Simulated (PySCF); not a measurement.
Choosing a molecule for a target property.

Species are written as SMILES; each is one conformer at its optimised geometry, gas phase, non-relativistic unless stated. Electronic properties by PySCF.

Dipoles, sizes and rotational constants follow the conformer. The torsions of the flexible species, by atom-mapped SMILES:
- `[CH3:1][CH2:2]/[CH:3]=[C:4](\[F:5])[C:6]([F:7])([F:8])[F:9]`: C1–C2–C3–C4 -120°, C3–C4–C6–F7 -118°
- `[CH2:1]=[CH:2][c:3]1[cH:4][cH:5][n:6][cH:7][cH:8]1`: C1–C2–C3–C4 0°
- `[CH2:1]=[CH:2]/[CH:3]=[C:4](/[C:5]#[N:6])[CH:7]=[CH2:8]`: C1–C2–C3–C4 180°, C3–C4–C7–C8 180°
- `[CH3:1][CH:2]([CH3:3])[P@@:4]([CH3:5])(=[S:6])[C:7]([F:8])([F:9])[F:10]`: C1–C2–P4–C5 -70°, C2–P4–C7–F8 162°
- `[F:1][CH:2]([F:3])[O:4][C@@H:5]1[O:6][C@@H:7]1[CH:8]([Cl:9])[Cl:10]`: F1–C2–O4–C5 169°, C2–O4–C5–O6 -71°, O6–C7–C8–Cl9 85°
- `[CH3:1][Si:2]([CH3:3])([CH3:4])[CH2:5][F:6]`: C1–Si2–C5–F6 -60°

**Question.** Wanted: dipole moment between 2.7 D and 3.6 D (PBE0/pcSseg-1) and HOMO–LUMO gap below 8.9 eV (PBE0/pcSseg-1), at GFN2-xTB geometries. Which candidate meets both?
A. `C=Cc1ccncc1`
B. `C[Si](C)(C)CF`
C. `C(=C)/C(C#N)=C\C=C`
D. `C(/CC)=C(/F)C(F)(F)F`
E. `CC(C)[P@@](C)(=S)C(F)(F)F`
F. `FC=C(F)F`
G. `C([C@H]1O[C@H]1OC(F)F)(Cl)Cl`

**Answer.** D. Computed values:
```
                     species  dipole moment  HOMO–LUMO gap
                    FC=C(F)F         1.26 D        8.18 eV
C([C@H]1O[C@H]1OC(F)F)(Cl)Cl         1.67 D        8.77 eV
               C[Si](C)(C)CF         1.94 D        9.05 eV
                 C=Cc1ccncc1         2.50 D        5.73 eV
        C(/CC)=C(/F)C(F)(F)F         2.96 D        7.60 eV
   CC(C)[P@@](C)(=S)C(F)(F)F         4.21 D        7.49 eV
          C(=C)/C(C#N)=C\C=C         4.37 D        4.59 eV
```

**Question.** Wanted: smallest rotational constant below 0.6 GHz (GFN2-xTB) and HOMO energy below -8 eV (PBE0/pcSseg-1), at GFN2-xTB geometries. Which candidate meets both?
A. `C=CC1=CC=NC=C1`
B. `FC[Si](C)(C)C`
C. `CC/C=C(\F)C(F)(F)F`
D. `FC(F)O[C@@H]1O[C@@H]1C(Cl)Cl`
E. `C=C/C=C(/C#N)C=C`
F. `FC=C(F)F`

**Answer.** D. Computed values:
```csv
species,smallest rotational constant,HOMO energy
FC(F)O[C@@H]1O[C@@H]1C(Cl)Cl,0.431 GHz,-8.98 eV
CC/C=C(\F)C(F)(F)F,0.820 GHz,-8.07 eV
C=C/C=C(/C#N)C=C,0.940 GHz,-6.93 eV
C=CC1=CC=NC=C1,1.221 GHz,-7.32 eV
FC[Si](C)(C)C,1.817 GHz,-7.93 eV
FC=C(F)F,2.800 GHz,-7.66 eV
```

Cost: 7 timed runs behind this (PBE0/pcSseg-1 NMR shielding; inputs of 6 to 20 atoms) needed 4.4 to 78 s of wall time each (median 21 s), on one thread of Arm Neoverse V1 (where recorded). Some hosts were shared with other jobs.
